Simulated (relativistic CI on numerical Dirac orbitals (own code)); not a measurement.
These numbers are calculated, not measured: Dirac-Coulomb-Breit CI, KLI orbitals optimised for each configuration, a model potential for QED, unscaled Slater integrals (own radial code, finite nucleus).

The strongest absorption lines from the ground level of an ion, among the configurations computed and to levels below about 1260 eV (vacuum wavelength in nm, gf): 1.6955 (1.9), 1.7002 (2.4), 1.7039 (3.7), 1.7691 (0.076), 1.9485 (0.72), 3.3768 (2.7), 3.4292 (1.4), 3.6596 (0.2).

Q: Which ion is it?
A. Rf LXX
B. Es LXVII
C. Es LXV
D. Ac LV

A: C. Es LXV has 35 electrons and the ground level 4s2 4p5 2P°_3/2; the strongest line goes to 4s2 4p4 4d 2D_5/2. The pattern of lines fixes the number of electrons, and along that sequence the line energies rise steadily with the charge (about as its square where n changes within one kind of shell, about linearly where n is kept but much faster in heavy ions where fine structure, which grows about as Z⁴, sets the gap, and irregularly where shells cross), which fixes Z. Configurations outside the model, such as inner-shell arrays, can give stronger lines. At this charge energies of transitions that change n are usually good to better than 1 %, and those within a shell (Δn = 0) to a few per cent.

LS names give the leading component of a level, which can be under half, so a name can repeat, a term be missing and a line seem to break the LS rules.

The calculation behind this took 1.8 s on one thread of Arm Neoverse V2. The host was shared with other jobs.
